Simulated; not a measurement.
`F[Si]1(Cl)CO[SiH2]1`, relaxed with RKS PBE-D4/def2-SVP from a rough embedded geometry. The force threshold is 0.03 eV/Å; the program also tests the step.

Charge 0, multiplicity 1.

Start:

```xyz
10

F     0.874   -1.300    1.900
Si    0.041   -0.192    1.119
Cl   -0.730    1.141    2.401
C     0.928    0.678   -0.286
O     0.527   -0.233   -1.378
Si   -1.002   -0.638   -0.772
H     2.054    0.587   -0.183
H     0.690    1.709   -0.497
H    -1.372   -2.081   -1.067
H    -2.009    0.329   -1.236
```

| step | energy (eV) | largest force (eV/Å) | largest move (Å) |
| --- | --- | --- | --- |
| 1 | -34113.7349 | 2.871 | 0.000 |
| 2 | -34114.1998 | 1.138 | 0.196 |
| 3 | -34114.2743 | 0.427 | 0.104 |
| 4 | -34114.2921 | 0.414 | 0.143 |
| 5 | -34114.3070 | 0.178 | 0.056 |
| 6 | -34114.3124 | 0.101 | 0.062 |
| 7 | -34114.3161 | 0.098 | 0.063 |
| 8 | -34114.3174 | 0.251 | 0.123 |
| 9 | -34114.3201 | 0.087 | 0.019 |
| 10 | -34114.3211 | 0.071 | 0.029 |
| 11 | -34114.3222 | 0.050 | 0.065 |
| 12 | -34114.3222 | 0.038 | 0.028 |
| 13 | -34114.3224 | 0.024 | 0.008 |

End:

```xyz
10

F     0.806   -1.203    2.058
Si    0.025   -0.085    1.146
Cl   -0.786    1.302    2.461
C     1.068    0.653   -0.295
O     0.221    0.247   -1.399
Si   -1.099   -0.686   -0.820
H     2.083    0.204   -0.389
H     1.180    1.759   -0.276
H    -1.068   -2.109   -1.310
H    -2.430   -0.081   -1.175
```

It took 25 s on 4 threads of a server CPU on a shared host, with 0.19 GiB of host memory at the peak.
